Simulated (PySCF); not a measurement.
From computed data to an observable: oscillator strength and radiative lifetime

C2H5FO2Si, SMILES FC1([SiH3])OCO1.

The structure is a stationary point at PBE0-D3(BJ)/def2-SVP. The structure was generated by enumeration, and PubChem lists no compound with its InChIKey, so it may never have been made.

TDDFT-LC-ωPBE/def2-SVPD (PySCF) puts the first singlet state with f over 0.02 at 8.25 eV (vertical), with the transition dipole (0.185, -0.301, 0.000) in atomic units.

Task: Find the oscillator strength, the wavelength and the radiative lifetime that this transition would have in vacuum if emission retraced absorption.

Result: 
|μ|² = 0.1248 au, so |μ| = 0.90 D. ΔE = 8.25/27.211 = 0.3032 hartree. f = (2/3) ΔE |μ|² = 0.025 (the program prints 0.025).
λ = 1239.84/8.25 = 150 nm; ν = 66541 cm⁻¹.
Einstein's coefficient A = 0.6670 ν² f s⁻¹ (ν in cm⁻¹) = 7.5e7 s⁻¹, so τ = 1/A = 13 ns. This state is S2; the lower singlet has f = 0.004. The figure is the radiative limit of this one transition; relaxation, internal conversion, crossing to triplets and a medium change what is measured.
